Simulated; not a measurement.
Several starts with the same atoms were relaxed. Ga(Et)3. Multiplicity 1 throughout.

Start A:

```xyz
22

Ga    -0.7437    -0.0977     0.2502
C     -0.7437    -0.0977     2.3322
C     -0.2892     1.2433     2.9153
H     -0.0945    -0.9044     2.6955
H     -1.7526    -0.3272     2.6977
H     -0.9097     2.0573     2.5357
H      0.7457     1.4494     2.6429
H     -0.3616     1.2456     4.0045
C     -0.7437    -0.0977    -1.8315
C     -1.6108    -1.2265    -2.4028
H      0.2850    -0.2035    -2.1995
H     -1.1159     0.8623    -2.2108
H     -2.6390    -1.1398    -2.0463
H     -1.2284    -2.1999    -2.0941
H     -1.6274    -1.1968    -3.4938
C      1.3361    -0.0977     0.2502
C      1.9099     0.2268    -1.1353
H      1.7216    -1.0708     0.5779
H      1.7021     0.6442     0.9720
H      1.5777     1.2117    -1.4686
H      1.5817    -0.5067    -1.8720
H      3.0004     0.2257    -1.1194
```
Charge 0, spin multiplicity 1.

Method: B3LYP (VWN5)/def2-SVP, restricted as run.

```
                                                  start  first stationary point                                                                                                       final structure  point group  ΔE (kcal/mol)
-  ----------------------------------------------------  ----------------------  --------------------------------------------------------------------------------------------------------------------  -----------  -------------
A            ligands placed rigidly round Ga1: T-shaped                 minimum                                                                                           same bonds, trigonal planar          C3h            0.0
B  ligands placed rigidly round Ga1: trigonal pyramidal                 minimum                                                                                           same bonds, trigonal planar          C3h            0.0
C     ligands placed rigidly round Ga1: trigonal planar       very flat minimum  same bonds, trigonal planar; against A: another conformation, C–C–Ga–C torsions 0/7/74/105/174/179° against 0/1/180°           C1            0.7
D               reference geometry (rough xTB geometry)       very flat minimum  same bonds, trigonal planar; against A: another conformation, C–C–Ga–C torsions 0/9/73/106/173/179° against 0/1/180°           C1            0.7
```

ΔE is the electronic energy of the final structure above the lowest one found. Bonds are judged by distance (1.2 times the sum of covalent radii, 1.32 for bridging hydrogen, 1.5 where pieces are held stiffly; atoms across a flat four-ring of two O, N, S or halogen bridges, and doubly bridged s-block atoms, are not joined). An optimiser finds the nearest stationary point, so a lower structure may exist.
